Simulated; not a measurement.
The first iterations of a band of ClH + Ge2H6 (10 atoms, charge 0, multiplicity 1).

The calculation used an electronic-structure code, RKS PBE-D4/def2-mTZVP.

- movable images: 5
- climbing image: yes
- spring: 5.0 eV/Å²
- optimiser: quadratic models (default)
- start path: through a guess of the saddle point
- force threshold: 0.05 eV/Å
- iteration limit: 60
- end points: relaxed

Initial state:

```xyz
10
Properties=species:S:1:pos:R:3
Ge -0.183 -0.141 -0.110
H -0.213 -0.162 1.448
H 1.305 -0.178 -0.538
Ge -1.307 1.853 -0.942
H -2.762 1.509 -1.349
H -1.344 2.947 0.150
H -0.564 2.405 -2.182
H -0.872 -1.441 -0.593
Cl 1.683 2.636 1.884
H 1.069 1.506 2.124
```

Final state:

```xyz
10
Properties=species:S:1:pos:R:3
Ge 0.506 0.265 -0.573
H -0.840 0.849 3.008
H 1.173 -0.290 -1.858
Ge -1.233 1.910 -1.012
H -2.428 1.222 -1.722
H -1.712 2.523 0.324
H -0.670 3.022 -1.926
H 0.056 -0.908 0.332
Cl 2.111 1.285 0.530
H -0.153 1.055 2.788
```

| iteration | highest image above the first end (eV) | largest band force component (eV/Å) |
| --- | --- | --- |
| 1 | 3.092 | 4.226 |
| 2 | 2.187 | 1.913 |
| 3 | 1.502 | 1.692 |
| 4 | 1.445 | 1.597 |
| 5 | 1.542 | 0.897 |
| 6 | 1.492 | 0.852 |
| 7 | 1.364 | 0.538 |

Question: Does the band converge within its limit, and where does its top end?

Answer: It converged. It ended after 23 iterations with the highest image 1.392 eV above the first end. A structure lower than the first end lies on the path between it and the top, so the climb from that side starts below the end, which may itself be a saddle point or a shallow side well. Neighbouring images differ by up to 1.4 eV, so the band resolves the path poorly. A vibrational analysis at the climbing image gives one clearly imaginary mode, 881i cm⁻¹: a first-order saddle point. The orbitals stay closed-shell, which can raise the energy where a bond breaks towards radicals; this wasn't checked here.

The run took 2.8 min on 4 threads of Arm Neoverse V1, with other jobs on the host, peak memory 0.18 GiB.
